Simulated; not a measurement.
Consider the formal exchange of groups at the Sn–H bond: `[SiH3][SnH]([Cl])[Cl]` + `F[C@H]1[C@H](F)C1(F)F` → `[F][Sn]([SiH3])([Cl])[Cl]` + `F[C@H]1[C@H](F)[C@H]1F`.

Program: an electronic-structure code. Geometries: PBE0-D4/def2-TZVP. ΔE: electronic, gas phase. CBS: MP2 limit from def2 TZ/QZ plus the TZ coupled-cluster correction, frozen cores. Elements past krypton have def2 core potentials. For Sn outer-core shells are correlated without core-valence functions, which leaves a few kJ/mol of doubt a bond.

| level | ΔE (kJ/mol) |
| --- | --- |
| SCS-MP2/def2-QZVPP | -142.9 |
| MP2/CBS(def2) | -147.3 |

Q: What does CCSD(T)/CBS give? (An estimate is asked.)

A: the program gave: -137.7 kJ/mol. The listed levels differ from it by -5.2, -9.6 kJ/mol.

Largest T1 diagnostic among the species: 0.013.

From BLYP to BHLYP (50 % exact exchange), in def2-TZVPP and without D4, ΔE moves by +6.9 kJ/mol. At CCSD(T), def2-SVP lies +27.2 kJ/mol from the extrapolated value and def2-TZVPP +11.3 kJ/mol.

CCSD(T)/CBS has its own doubt, a few kJ/mol and more with outer-core shells, so smaller differences from it don't rank the levels.

Wall-clock times of runs on species here (8 to 9 atoms): PBE0-D4/def2-TZVPP single point (4 runs), 2.1 to 3.5 s each; CCSD(T)/def2-TZVPP single point (4 runs), 2 to 5.3 min each. They ran on 4 threads of Arm Neoverse V1 or Arm Neoverse V2 (where recorded). Some hosts were shared, and the program was a development build.
